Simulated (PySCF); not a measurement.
Geometries of 2 isomers of C3H7FSi, from PBE0-D3(BJ)/def2-SVP geometry optimisation, gas phase (PySCF 2.14.0). One conformer each, no zero-point energy, no frequencies.

Task: Which isomer lies lower at this level?
A.
```xyz
12
angstrom
C      2.154    0.409   -0.257
C      1.380    0.012    0.758
C      0.156   -0.838    0.631
Si    -1.317    0.299    0.387
F     -2.696   -0.569    0.413
H      1.966    0.083   -1.285
H      3.011    1.066   -0.093
H      1.613    0.375    1.766
H     -0.009   -1.458    1.527
H      0.216   -1.515   -0.237
H     -1.226    0.971   -0.939
H     -1.389    1.305    1.484
```
B.
```xyz
12
angstrom
F      0.604    2.238   -0.166
C      0.552    0.956    0.311
C     -0.772    0.214    0.059
C     -0.242   -1.240    0.010
Si     1.423   -0.517   -0.551
H      0.779    0.974    1.394
H     -1.577    0.414    0.785
H     -1.140    0.517   -0.936
H     -0.800   -1.933   -0.634
H     -0.173   -1.681    1.017
H      1.493   -0.328   -2.031
H      2.718   -1.066   -0.045
```

Result: A. That is `C=CC[SiH2]F`, 38.4 kcal/mol below the other.

| SMILES | atoms numbered as above | E (Eh) | relative (kcal/mol) | relative (kJ/mol) | dipole (D) |
| --- | --- | --- | --- | --- | --- |
| C=CC[SiH2]F | [CH2:1]=[CH:2][CH2:3][SiH2:4][F:5] | -507.28686 | 0.0 | 0.0 | 1.52 |
| F[C@H]1CC[SiH2]1 | [F:1][C@H:2]1[CH2:3][CH2:4][SiH2:5]1 | -507.22560 | 38.4 | 160.8 | 1.78 |

As drawn, the lower has an Si–F bond and a C=C bond outside aromatic rings, which the higher lacks; the higher has a four-membered ring, which the lower lacks.

Of two timed runs behind this (PBE0-D3(BJ)/def2-SVP geometry optimisation; inputs of 12 atoms), the shorter took 31 s of wall time and the longer 54 s, on one thread of Arm Neoverse V1 (where recorded). Some hosts were shared with other jobs.
